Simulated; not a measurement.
Species: As I. Configuration: [Ar] 3d10 4s2 4p1 4d2 (not the ground configuration). All-electron calculation, Dirac Kohn-Sham, BLYP, spin-unpolarised, spherical densities, finite nucleus; open shells are shared between the two j in proportion to 2j + 1; Fermi nuclear charge, rms radius 4.0968 fm. Program: a radial shooting solver on a logarithmic mesh with Libxc functionals.

Unscreened Slater integrals over Kohn-Sham orbitals (cm^-1). Large and small components are both included. Empty in this configuration: 5s1/2.

integral,value
"F0(4d5/2,4d5/2)",36387
"F2(4d5/2,4d5/2)",17169
"F4(4d5/2,4d5/2)",10779
"F0(4d5/2,4d3/2)",36490
"F2(4d5/2,4d3/2)",17215
"G2(4d5/2,4d3/2)",17214
"G4(4d5/2,4d3/2)",10807
"F0(4d5/2,4p3/2)",48117
"F2(4d5/2,4p3/2)",16364
"G1(4d5/2,4p3/2)",16200
"G3(4d5/2,4p3/2)",9553.5
"F0(4d5/2,4p1/2)",48227
"G3(4d5/2,4p1/2)",9302.0
"F0(4d5/2,5s1/2)",36066
"G2(4d5/2,5s1/2)",15820
"F0(4d3/2,4d3/2)",36594
"F2(4d3/2,4d3/2)",17262
"F0(4d3/2,4p3/2)",48360
"F2(4d3/2,4p3/2)",16539
"G1(4d3/2,4p3/2)",16459
"G3(4d3/2,4p3/2)",9703.2
"F0(4d3/2,4p1/2)",48471
"G1(4d3/2,4p1/2)",16021
"F0(4d3/2,5s1/2)",36157
"G2(4d3/2,5s1/2)",15816
"F0(4p3/2,4p3/2)",88083
"F2(4p3/2,4p3/2)",45875
"F0(4p3/2,4p1/2)",88814
"G2(4p3/2,4p1/2)",46225
"F0(4p3/2,5s1/2)",45500
"G1(4p3/2,5s1/2)",4277.2
"F0(4p1/2,4p1/2)",89568
"F0(4p1/2,5s1/2)",45591
"G1(4p1/2,5s1/2)",4093.9
"F0(5s1/2,5s1/2)",36195

Cost: the run behind this took 0.14 s on one thread (processor not recorded).
